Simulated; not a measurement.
Values are calculated unless marked as measured or tabulated.
All-electron atom: Np XXIII in [Xe] 4f14 5d3 (the NIST ground configuration).

Code: a radial shooting solver on a logarithmic mesh with Libxc functionals. Model: scalar-relativistic Kohn-Sham, PBE, spin-polarised, spherical densities, finite nucleus; open shells are filled with parallel spins first (spin-orbit coupling, left out, can overturn this in heavy ions); Fermi nuclear charge, rms radius 5.7436 fm.

Energy parts (eV):
part                       energy
total                  -777526.45
kinetic                 918112.09
electron-nucleus      -1934874.37
Hartree                 251786.92
exchange-correlation    -12551.09

Orbitals (lengths in bohr, moments of r in powers of bohr):
1s up: occ. 1; eigenvalue (eV) -119539.4; <r> 0.01344
1s down: occ. 1; eigenvalue (eV) -119539.4; <r> 0.01344
2s up: occ. 1; eigenvalue (eV) -22864.48; <r> 0.05640
2s down: occ. 1; eigenvalue (eV) -22863.63; <r> 0.05640
2p up: occ. 3; eigenvalue (eV) -19026.73; <r> 0.05268
2p down: occ. 3; eigenvalue (eV) -19026.00; <r> 0.05268
3s up: occ. 1; eigenvalue (eV) -6170.234; <r> 0.1454
3s down: occ. 1; eigenvalue (eV) -6169.870; <r> 0.1454
3p up: occ. 3; eigenvalue (eV) -5106.697; <r> 0.1499
3p down: occ. 3; eigenvalue (eV) -5106.299; <r> 0.1499
3d up: occ. 5; eigenvalue (eV) -4197.504; <r> 0.1363
3d down: occ. 5; eigenvalue (eV) -4196.858; <r> 0.1363
4s up: occ. 1; eigenvalue (eV) -1948.069; <r> 0.3138
4s down: occ. 1; eigenvalue (eV) -1947.298; <r> 0.3138
4p up: occ. 3; eigenvalue (eV) -1599.036; <r> 0.3378
4p down: occ. 3; eigenvalue (eV) -1598.309; <r> 0.3378
4d up: occ. 5; eigenvalue (eV) -1252.807; <r> 0.3493
4d down: occ. 5; eigenvalue (eV) -1251.929; <r> 0.3491
4f up: occ. 7; eigenvalue (eV) -888.6602; <r> 0.3419
4f down: occ. 7; eigenvalue (eV) -887.7035; <r> 0.3415
5s up: occ. 1; eigenvalue (eV) -791.6512; <r> 0.6285
5s down: occ. 1; eigenvalue (eV) -787.3698; <r> 0.6270
5p up: occ. 3; eigenvalue (eV) -674.2590; <r> 0.6899
5p down: occ. 3; eigenvalue (eV) -669.3649; <r> 0.6889
5d up: occ. 3; eigenvalue (eV) -548.0130; <r> 0.7586
5d down: occ. 0; eigenvalue (eV) -542.9248; <r> 0.7587

The highest occupied level is 5d up at -548.01 eV. The density falls to 0.001 e/bohr^3 at r = 1.68 bohr. Spin moment in Bohr magnetons: 3. The electron density at the nucleus is 7.466e+06 e/bohr^3 (large components only). The spin density at the nucleus is -85.58 e/bohr^3 (1s -2.01, 2s -19.25, 3s 1.62, 4s 16.88, 5s -82.81).

Run time: the run behind this needed 0.23 s of wall time on one thread (processor not recorded).
